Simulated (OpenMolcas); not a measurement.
## Pa3+: moving or changing the point charges

Pa3+ among 6 point charges of -1.5 e arranged as a trigonal antiprism (D3d), 2.78 Å from the ion, with a polar angle of 60.2° against the regular 54.74°.

```
Program             : OpenMolcas
Method              : CASSCF
Basis               : ANO-RCC-VDZP [8s7p5d3f1g]
Scalar Hamiltonian  : DKH2, point nucleus
Active space        : 2 electrons in 7 orbitals (5f)
State averaging     : 2S+1 = 3 even, 21 roots; 2S+1 = 1 even, 28 roots kept (CI in the orbitals of an earlier block)
Spin-orbit coupling : state interaction with AMFI integrals over the reference wave functions
```

Runs around this geometry, states (labels of D3, the rotations of D3d). Energies in cm-1 above the lowest state or level, χT in cm3 K/mol.

```json
{"R (Å)": "2.78", "q (e)": "-0.75", "Ground state": "3A2", "First state of that spin": "3E 63.6", "First gap with spin-orbit (degeneracies)": "101.6 (1, 2)", "Width of lowest J": "953", "χT at 300 K": "1.569"}
{"R (Å)": "2.78", "q (e)": "-1.5", "Ground state": "3A2", "First state of that spin": "3E 106.7", "First gap with spin-orbit (degeneracies)": "199.4 (1, 2)", "Width of lowest J": "1940", "χT at 300 K": "1.389"}
{"R (Å)": "3.09", "q (e)": "-1.5", "Ground state": "3A2", "First state of that spin": "3E 81.5", "First gap with spin-orbit (degeneracies)": "115.3 (1, 2)", "Width of lowest J": "1311", "χT at 300 K": "1.526"}
{"R (Å)": "3.21", "q (e)": "-1.5", "Ground state": "3A2", "First state of that spin": "3E 71.6", "First gap with spin-orbit (degeneracies)": "95.1 (1, 2)", "Width of lowest J": "1142", "χT at 300 K": "1.559"}
```

Taking the width of the lowest J multiplet as R^-n, n = -ln(1142 / 1940) / ln(3.21 / 2.78) = 3.7 between the shortest and longest distance.

Scaling the charges by -0.75 / -1.5 = 0.50 scales the width of the lowest J multiplet by 953 / 1940 = 0.49; with fixed orbitals a first-order splitting would follow the charge.

This is an electrostatic model: the charges have no orbitals. No measured value stands beside these numbers.

Time and hardware: 4 timed runs behind this took 9.1 to 10 s of wall time each, on one thread of Arm Neoverse V1 or Intel Xeon Platinum 8488C (Sapphire Rapids), where recorded. Launch command: `OMP_NUM_THREADS=1 MOLCAS_MEM=2252 MOLCAS_PROJECT=a pymolcas a.inp > a.log`. Some hosts were shared with other jobs.
